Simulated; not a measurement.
The bohrium ion Bh+, 106 electrons, occupied as [Rn] 5f14 6d4 7s2 (the NIST ground configuration). Method: scalar-relativistic Kohn-Sham, PBEsol, spin-polarised, spherical densities, finite nucleus; open shells are filled with parallel spins first (spin-orbit coupling, left out, can overturn this in heavy ions); Fermi nuclear charge, rms radius 5.97 fm (estimated from 0.836 A^(1/3) + 0.57 fm); hard spherical wall at 3.5 bohr; computed with a radial shooting solver on a logarithmic mesh with Libxc functionals.

Local quantities along the radius. ELF = 1/(1 + alpha^2) is the electron localisation function; alpha = (tau - tau_W)/tau_unif compares the Pauli kinetic energy density with that of the uniform gas (summed over spins). tau is taken from the large components.

```
   r/bohr * ELF (the largest magnitude, 1, reaches the edge; | marks zero)
0.0004679 |                                                      *
0.0005404 |                                                      *
0.0006191 |                                                      *
 0.000715 |                                                      *
0.0008257 |                                                      *
 0.000946 |                                                      *
 0.001093 |                                                      *
 0.001262 |                                                      *
 0.001457 |                                                      *
 0.001669 |                                                      *
 0.001928 |                                                      *
 0.002227 |                                                      *
 0.002551 |                                                      *
 0.002946 |                                                      *
 0.003403 |                                                      *
 0.003898 |                                                      *
 0.004502 |                                                     *
 0.005199 |                                                     *
 0.006005 |                                                   *
 0.006879 |                                                 *
 0.007945 |                                            *
 0.009175 |                                     *
  0.01051 |                             *
  0.01214 |                      *
  0.01402 |                  *
  0.01606 |                  *
  0.01855 |                      *
  0.02142 |                            *
  0.02474 |                                   *
  0.02835 |                                       *
  0.03274 |                                        *
  0.03781 |                                      *
  0.04332 |                                *
  0.05002 |                        *
  0.05777 |                  *
  0.06619 |                    *
  0.07644 |                           *
  0.08828 |                                   *
    0.102 |                                     *
   0.1168 |                                  *
   0.1349 |                         *
   0.1558 |                 *
   0.1785 |                    *
   0.2061 |                              *
   0.2381 |                                     *
   0.2727 |                                     *
    0.315 |                             *
   0.3638 |                  *
   0.4201 |                *
   0.4813 |                          *
   0.5559 |                                  *
    0.642 |                                  *
   0.7355 |                              *
   0.8494 |                          *
   0.9809 |                        *
    1.124 |                         *
    1.298 |                          *
    1.499 |                         *
    1.731 |                         *
    1.983 |                           *
     2.29 |                              *
    2.645 |                             *
    3.031 |                *
```

On this mesh the ELF has minima near r = 0.014, 0.058, 0.16, 0.42, 0.98, 1.7 bohr, which separate the shells, and maxima near 0.033 (0.75), 0.10 (0.70), 0.24 (0.69), 0.56 (0.63), 1.3 (0.49), 2.3 (0.57).

Self-consistent cycle (total energy in hartree, residual of the potential): 1: -41459.53538, 2e+01; 2: -41471.18849, 1e+01; 3: -41470.44753, 2e+00; 4: -41469.33810, 2e-01; 5: -41469.34607, 2e-01; 6: -41469.34816, 2e-02; 7: -41469.34980, 4e-03; 8: -41469.34980, 3e-04; 9: -41469.34981, 2e-04; 10: -41469.34981, 4e-05; 11: -41469.34981, 1e-05; 12: -41469.34981, 7e-08; 13: -41469.34981, 1e-08.

Cost: the run behind this took 0.44 s of wall time on one thread (processor not recorded).
